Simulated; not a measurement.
Reactions of `C[B](C)[GaH2]`.

Gas-phase electronic energies from the program, PBE0-D4/def2-TZVP geometries. CBS: MP2 limit from def2 TZ/QZ plus the TZ coupled-cluster correction, frozen cores. This one scheme is used for every species. DFT in def2-TZVPP. def2 core potentials past Kr. For Ga, Ge, Se, Sn outer-core shells are correlated without core-valence functions, which leaves a few kJ/mol of doubt a bond. Scalar relativity is left out up to krypton. One conformer a species, not always the lowest. Close contacts that the SMILES don't draw, and that count in the energies: Ga···O 2.18 Å in `O=C(O)[Se][GaH2]`.

```json
{"reaction": "`C[B](C)[GaH2]` → `BC[CH2][GaH2]`", "r2SCAN-D4 (eV)": "0.68", "HF/CBS(def2) (eV)": "0.60", "CCSD(T)/CBS(def2) (eV)": "0.58"}
{"reaction": "`C[B](C)[GaH2]` + `[SiH3]B[SiH3]` → `[SiH3][BH][GaH2]` + `CB(C)[SiH3]`", "r2SCAN-D4 (eV)": "-0.15", "HF/CBS(def2) (eV)": "-0.13", "CCSD(T)/CBS(def2) (eV)": "-0.13"}
{"reaction": "`C[B](C)[GaH2]` → `C[BH][GaH][CH3]`", "r2SCAN-D4 (eV)": "0.20", "HF/CBS(def2) (eV)": "0.17", "CCSD(T)/CBS(def2) (eV)": "0.14"}
{"reaction": "`C[B](C)[GaH2]` + `[OH][Al]([F])[SH]` → `C[O][Al]([F])[SH]` + `C[BH][GaH2]`", "r2SCAN-D4 (eV)": "1.12", "HF/CBS(def2) (eV)": "0.86", "CCSD(T)/CBS(def2) (eV)": "1.13"}
{"reaction": "`C[B](C)[GaH2]` + `C[SiH2]C#N` → `CB(C)C` + `N#C[SiH2][GaH2]`", "r2SCAN-D4 (eV)": "-0.41", "HF/CBS(def2) (eV)": "-0.44", "CCSD(T)/CBS(def2) (eV)": "-0.36"}
{"reaction": "`C[B](C)[GaH2]` + H₂S → `CB(C)S` + `[GaH3]`", "r2SCAN-D4 (eV)": "-1.18", "HF/CBS(def2) (eV)": "-1.22", "CCSD(T)/CBS(def2) (eV)": "-1.10"}
{"reaction": "`C[B](C)[GaH2]` + `O=C(O)[SeH]` → `O=C(O)[Se][GaH2]` + `CBC`", "r2SCAN-D4 (eV)": "-1.39", "HF/CBS(def2) (eV)": "-1.47", "CCSD(T)/CBS(def2) (eV)": "-1.41"}
{"reaction": "`C[B](C)[GaH2]` + `C=[CH][SnH3]` → `C=[C]([GaH2])[SnH3]` + `CBC`", "r2SCAN-D4 (eV)": "-0.21", "HF/CBS(def2) (eV)": "-0.32", "CCSD(T)/CBS(def2) (eV)": "-0.26"}
{"reaction": "`C[B](C)[GaH2]` + `BF` → `C[B]([GaH2])BF` + CH₄", "r2SCAN-D4 (eV)": "0.02", "HF/CBS(def2) (eV)": "0.16", "CCSD(T)/CBS(def2) (eV)": "0.12"}
{"reaction": "`C[B](C)[GaH2]` + `[SiH3][CH]1[S][GeH2]1` → `C[B]([SiH3])[GaH2]` + `C[CH]1[S][GeH2]1`", "r2SCAN-D4 (eV)": "0.61", "HF/CBS(def2) (eV)": "0.69", "CCSD(T)/CBS(def2) (eV)": "0.65"}
```

Largest T1 diagnostic: 0.015, for `[SiH3][BH][GaH2]`.

Wall times of runs on species here (3 to 13 atoms): PBE0-D4/def2-TZVPP single point (26 runs), 0.25 to 7.5 s each on 2 to 4 threads; r2SCAN-D4/def2-TZVPP single point (26 runs), 0.45 to 9 s each on 2 to 4 threads; PBE0-D4/def2-TZVP relaxation (26 runs), 0.6 s to 2.6 min each on 2 to 4 threads, plus one NVIDIA H100 GPU for 2 of the runs; CCSD(T)/def2-TZVPP single point (26 runs), 0.3 s to 4.8 min each on 2 to 4 threads, plus one NVIDIA H100 GPU for 4 of the runs; PBE0-D4/def2-TZVP vibrational analysis (22 runs), 1.7 s to 3.4 min each on 2 to 4 threads, plus one NVIDIA H100 GPU for one of the runs. They ran on various AMD EPYC, Arm Neoverse and Intel Xeon processors (where recorded). Some hosts and some GPUs were shared with other jobs. The program was a development build.
